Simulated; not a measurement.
Reactions of C$_{3}$H$_{3}$FO (`C#COCF`).

Computed with an electronic-structure code on PBE0-D4/def2-TZVP structures; ΔE is electronic, products minus reactants. CCSD(T)/CBS adds triple-zeta CCSD(T) − MP2 to the extrapolated MP2 energy (def2 sets, frozen cores). This one scheme is used for every species, atoms too. Functionals use def2-TZVPP. Open shells (•) are unrestricted, without spin–orbit coupling. Spin–orbit coupling would lower the free atoms: a little for C, F, O. Elements past krypton have def2 core potentials. Bonds to In, Sn are less sure, by a few kJ/mol each and by 10 to 20 or more in all where they break to atoms, as the def2 sets lack core-valence functions. One conformer a species, not always the lowest.

| reaction | B2PLYP (kcal/mol) | PBE0-D4 (kcal/mol) | PBE-D4 (kcal/mol) | ωB97M-V (kcal/mol) | CCSD(T)/CBS(def2) (kcal/mol) |
| --- | --- | --- | --- | --- | --- |
| `C#COCF` + `N[SiH2][SiH3]` → `FCN[SiH2][SiH3]` + `C#CO` | -5.5 | -6.7 | -7.2 | -6.3 | -6.1 |
| `C#COCF` → `C#CO` + `[CH]F` | 82.6 | 87.7 | 85.9 | 81.7 | 81.8 |
| `C#COCF` → `C=C=C(O)F` | -16.0 | -19.7 | -21.4 | -17.4 | -16.1 |
| `C#COCF` → `OCC#CF` | 3.7 | 2.2 | 1.9 | 3.2 | 2.9 |
| `C#COCF` → 3 C• + F• + 3 H• + O• | 788.2 | 800.6 | 829.0 | 796.6 | 792.6 |
| `C#COCF` → `[CH2]F`• + `C#C[O]`• | 54.6 | 54.6 | 52.5 | 58.8 | 61.5 |
| `C#COCF` + `[InH3]` → `C#[C][InH2]` + `OCF` | -33.6 | -30.4 | -29.4 | -32.6 | -36.3 |
| `C#COCF` → `FC1=COC1` | -5.0 | -11.6 | -12.2 | -8.1 | -7.1 |
| `C#COCF` + `[NH2][SnH3]` → `C#C[NH][SnH3]` + `OCF` | -16.1 | -16.9 | -16.4 | -16.0 | -16.4 |
| `C#COCF` → `OC1=C(F)C1` | 11.6 | 3.9 | 3.1 | 9.1 | 10.7 |

Largest T1 diagnostic: 0.023, for `C#C[O]`•.

Wall-clock times of runs on species here (3 to 13 atoms): PBE-D4/def2-TZVPP single point (16 runs), 0.5 to 6 s each; B97M-V/def2-TZVPP single point (15 runs), 1.4 to 15 s each; PBE0-D4/def2-TZVP relaxation (16 runs), 3.5 to 89 s each; PBE0-D4/def2-TZVP vibrational analysis (14 runs), 5.5 s to 2.9 min each. They ran on 2 to 4 threads of various Arm Neoverse and Intel Xeon processors (where recorded). Some hosts were shared, and the program was a development build.
